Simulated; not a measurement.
C₃H₉O₃Sm, relaxed as a sextet with UKS PBE-D4/def2-SVP, starting from the GFN2-xTB geometry. Force threshold 0.03 eV/Å.

In the def2 sets Sm takes a core potential; there is no spin–orbit coupling. With an open 4f shell the SCF may have ended on a state above the lowest. The charge 0 sextet is spin-contaminated (final ⟨S²⟩ up to 8.92, 8.75 for a pure state).

Start:

| atom | x (Å) | y (Å) | z (Å) |
| --- | --- | --- | --- |
| Sm1 | -0.4662 | 1.0901 | -1.0487 |
| O2 | -1.9887 | -0.2922 | -1.1796 |
| C3 | -1.4648 | -1.5869 | -1.0661 |
| H4 | -1.0833 | -1.9548 | -2.0378 |
| H5 | -2.2661 | -2.2662 | -0.7383 |
| H6 | -0.6387 | -1.6387 | -0.3084 |
| O7 | 1.3215 | 0.0943 | -1.1603 |
| C8 | 2.3957 | 0.5210 | -0.3625 |
| H9 | 3.0848 | 1.1672 | -0.9338 |
| H10 | 2.9644 | -0.3595 | -0.0280 |
| H11 | 2.0451 | 1.0727 | 0.5373 |
| O12 | -0.4826 | 1.8717 | 0.8509 |
| C13 | -0.7948 | 0.7901 | 1.6858 |
| H14 | -1.8452 | 0.4550 | 1.5370 |
| H15 | -0.6846 | 1.1103 | 2.7323 |
| H16 | -0.0964 | -0.0740 | 1.5201 |

```json
{"step": "1", "energy (eV)": "-27288.6507", "largest force component (eV/Å)": "2.026", "SCF passes": "137"}
{"step": "2", "energy (eV)": "-27289.0568", "largest force component (eV/Å)": "0.547", "SCF passes": "85"}
{"step": "3", "energy (eV)": "-27289.1947", "largest force component (eV/Å)": "0.673", "SCF passes": "91"}
{"step": "4", "energy (eV)": "-27289.3410", "largest force component (eV/Å)": "0.297", "SCF passes": "98"}
{"step": "5", "energy (eV)": "-27289.4175", "largest force component (eV/Å)": "0.134", "SCF passes": "79"}
{"step": "6", "energy (eV)": "-27289.4619", "largest force component (eV/Å)": "0.344", "SCF passes": "103"}
{"step": "7", "energy (eV)": "-27289.5207", "largest force component (eV/Å)": "0.093", "SCF passes": "73"}
{"step": "8", "energy (eV)": "-27289.5583", "largest force component (eV/Å)": "0.079", "SCF passes": "59"}
{"step": "9", "energy (eV)": "-27289.5831", "largest force component (eV/Å)": "0.279", "SCF passes": "64"}
{"step": "10", "energy (eV)": "-27289.6065", "largest force component (eV/Å)": "0.261", "SCF passes": "74"}
{"step": "11", "energy (eV)": "-27289.6271", "largest force component (eV/Å)": "0.244", "SCF passes": "77"}
{"step": "12", "energy (eV)": "-27289.6484", "largest force component (eV/Å)": "0.192", "SCF passes": "75"}
{"step": "13", "energy (eV)": "-27289.6610", "largest force component (eV/Å)": "0.192", "SCF passes": "98"}
{"step": "14", "energy (eV)": "-27289.6794", "largest force component (eV/Å)": "0.403", "SCF passes": "145"}
{"step": "15", "energy (eV)": "-27289.7251", "largest force component (eV/Å)": "0.281", "SCF passes": "55"}
{"step": "16", "energy (eV)": "-27289.7376", "largest force component (eV/Å)": "0.202", "SCF passes": "49"}
{"step": "17", "energy (eV)": "-27289.7389", "largest force component (eV/Å)": "0.156", "SCF passes": "49"}
{"step": "18", "energy (eV)": "-27289.7425", "largest force component (eV/Å)": "0.123", "SCF passes": "54"}
{"step": "19", "energy (eV)": "-27289.7465", "largest force component (eV/Å)": "0.074", "SCF passes": "54"}
{"step": "20", "energy (eV)": "-27289.7498", "largest force component (eV/Å)": "0.097", "SCF passes": "47"}
{"step": "21", "energy (eV)": "-27289.7523", "largest force component (eV/Å)": "0.102", "SCF passes": "47"}
{"step": "22", "energy (eV)": "-27289.7542", "largest force component (eV/Å)": "0.084", "SCF passes": "46"}
{"step": "23", "energy (eV)": "-27289.7557", "largest force component (eV/Å)": "0.050", "SCF passes": "45"}
{"step": "24", "energy (eV)": "-27289.7566", "largest force component (eV/Å)": "0.026", "SCF passes": "47"}
{"step": "25", "energy (eV)": "-27289.7570", "largest force component (eV/Å)": "0.016", "SCF passes": "48"}
{"step": "26", "energy (eV)": "-27289.7571", "largest force component (eV/Å)": "0.017", "SCF passes": "48"}
```

Force components are those of the run's own axes.

End:

```xyz
16

Sm   -0.0018    0.0187   -0.0133
O    -1.1116   -1.3664   -1.1742
C    -1.8390   -2.2740   -1.9244
H    -1.5846   -2.2284   -3.0137
H    -2.9427   -2.1005   -1.8509
H    -1.6640   -3.3321   -1.6033
O     1.9929    0.4961   -0.5550
C     3.2982    0.8024   -0.8988
H     3.3574    1.5569   -1.7238
H     3.8690   -0.0945   -1.2498
H     3.8767    1.2279   -0.0399
O    -0.8786    0.9012    1.7041
C    -1.4583    1.4671    2.8263
H    -2.5624    1.2868    2.8728
H    -1.3190    2.5772    2.8653
H    -1.0322    1.0617    3.7787
```

Bonds lost: Sm1–C3, Sm1–C8, Sm1–C13 (atoms count from 1).

The force fell under the threshold at step 24, but the optimiser went on. No frequencies were taken in this run, so the end may be a saddle point.

It took 6.1 min on 4 threads of Intel Xeon on a shared host, peak host memory 0.78 GiB.
